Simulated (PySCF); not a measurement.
Species: RuCp(CO)2(COMe), C9H8O3Ru (singlet state).
SMILES: `C[C](=O)[Ru+]1234(<-[C-]#[O+])(<-[C-]#[O+])<-[cH]5[cH]->1[cH]->2[cH-]->3[cH]->45`

The closed-shell ground state was solved at several levels (PySCF, density fitting, gas phase). Geometry: PBE0-D3(BJ)/def2-SVP; no solvent, vibrations or thermal averaging. Atoms past krypton carry effective core potentials; spin–orbit coupling is left out.

| level | basis functions | total energy (Eh) | HOMO (eV) | LUMO (eV) | gap (eV) | dipole (D) |
| --- | --- | --- | --- | --- | --- | --- |
| PBE0/def2-SVPD | 347 | -667.3746 | -6.18 | -1.02 | 5.16 | 3.10 |
| B3LYP/pcSseg-1 (def2-TZVP on Ru) | 284 | -668.4237 | -5.91 | -1.18 | 4.73 | 3.02 |

(1) Estimate the row for PBE0/pcSseg-1 (def2-TZVP on Ru), a basis of 284 functions; the other rows only guide the guess.

(2) How far do the dipole and the HOMO energy spread over the levels?

Answers

(1) Total energy -667.7313 Eh, HOMO -6.11 eV, LUMO -0.96 eV, gap 5.15 eV, dipole 3.02 D.

(2) The dipole runs from 3.02 to 3.10 D (mean 3.05 D) and the HOMO from -6.18 to -5.91 eV.

Wall-clock times with 21 atoms in the input: B3LYP/pcSseg-1 Ru:def2-TZVP NMR shielding, 43 s; PBE0/pcSseg-1 Ru:def2-TZVP NMR shielding, 59 s; TDDFT PBE0/def2-SVPD, 92 s. They ran on 2 threads of Intel Xeon 6975P-C. The times give a sense of scale, and aren't a controlled comparison. The hosts were shared with other jobs.
